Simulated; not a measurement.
The gradient vanishes at this geometry of AlHCl (point group Cs).

```xyz
3

Al     0.1885     0.0000    -0.6414
H      1.4838     0.0000     0.2761
Cl    -1.6722     0.0000     0.3653
```
Charge 0, spin multiplicity 2.

Task: Is this stationary point a minimum or a saddle point for frozen-core MP2/def2-TZVP, unrestricted as run? Give the evidence from the Hessian.

Result: Minimum. Vibrational wavenumbers (cm⁻¹): 513, 587, 1914. At this point <S²> of the reference = 0.76.
